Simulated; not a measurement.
Results of a calculation; reference values are marked as such.
Db9+, configuration [Rn] 5f10. Level of theory: scalar-relativistic Kohn-Sham, LDA (Slater exchange, VWN5 correlation), spin-polarised, spherical densities, finite nucleus; open shells are filled with parallel spins first (spin-orbit coupling, left out, can overturn this in heavy ions); Fermi nuclear charge, rms radius 5.96 fm (estimated from 0.836 A^(1/3) + 0.57 fm) (a radial shooting solver on a logarithmic mesh with Libxc functionals).

Unscreened Slater integrals over Kohn-Sham orbitals (cm^-1). They are taken over the spin-up orbitals. Empty in this configuration: 6d.

integral    value
F0(6p,6p)  158540
F2(6p,6p)   87704
F0(6p,5f)  182700
F2(6p,5f)   77613
G2(6p,5f)   39262
G4(6p,5f)   31395
F0(6p,6s)  170740
G1(6p,6s)  105230
F0(6p,6d)  140570
F2(6p,6d)   73690
G1(6p,6d)   85122
G3(6p,6d)   54728
F0(5f,5f)  242840
F2(5f,5f)  124480
F4(5f,5f)   83079
F6(5f,5f)   61744
F0(5f,6s)  207170
G3(5f,6s)   56398
F0(5f,6d)  154790
F2(5f,6d)   54607
F4(5f,6d)   29286
G1(5f,6d)   20346
G3(5f,6d)   18769
G5(5f,6d)   15340
F0(6s,6s)  188330
F0(6s,6d)  147660
G2(6s,6d)   45898
F0(6d,6d)  128840
F2(6d,6d)   71057
F4(6d,6d)   49107

Derived for the open shells (J is the average intra-shell exchange parameter used in DFT+U). 5f: F4/F2 = 0.667, F6/F2 = 0.496, J = (286 F2 + 195 F4 + 250 F6)/6435 = 10450 cm^-1.

Time and hardware: the calculation behind this took 0.29 s of wall time on one thread (processor not recorded).
